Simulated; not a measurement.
The numbers below are computed, except where a source is named.
Cm3+, configuration [Rn] 5f6.5 7s0.5 (fractional occupations, a model configuration). Level of theory: Dirac Kohn-Sham, PBE, spin-unpolarised, spherical densities, finite nucleus; open shells fill j = l - 1/2 first; Fermi nuclear charge, rms radius 5.8153 fm (a radial shooting solver on a logarithmic mesh with Libxc functionals).

Unscreened Slater integrals over Kohn-Sham orbitals (hartree). Large and small components are both included.

F0(7s1/2,7s1/2): 0.29326
F0(7s1/2,5f7/2): 0.36586
G3(7s1/2,5f7/2): 0.025690
F0(7s1/2,5f5/2): 0.36686
G3(7s1/2,5f5/2): 0.024557
F0(7s1/2,6p3/2): 0.34925
G1(7s1/2,6p3/2): 0.047170
F0(5f7/2,5f7/2): 0.75943
F2(5f7/2,5f7/2): 0.37693
F4(5f7/2,5f7/2): 0.24563
F6(5f7/2,5f7/2): 0.18012
F0(5f7/2,5f5/2): 0.76873
F2(5f7/2,5f5/2): 0.38171
F4(5f7/2,5f5/2): 0.24886
G2(5f7/2,5f5/2): 0.38119
G4(5f7/2,5f5/2): 0.24859
G6(5f7/2,5f5/2): 0.18235
F0(5f7/2,6p3/2): 0.59916
F2(5f7/2,6p3/2): 0.26374
G2(5f7/2,6p3/2): 0.16984
G4(5f7/2,6p3/2): 0.12629
F0(5f5/2,5f5/2): 0.77839
F2(5f5/2,5f5/2): 0.38692
F4(5f5/2,5f5/2): 0.25245
F0(5f5/2,6p3/2): 0.60314
F2(5f5/2,6p3/2): 0.26149
G2(5f5/2,6p3/2): 0.16329
G4(5f5/2,6p3/2): 0.12220
F0(6p3/2,6p3/2): 0.52942
F2(6p3/2,6p3/2): 0.29079

The calculation behind this needed 0.22 s of wall time on one thread (processor not recorded).
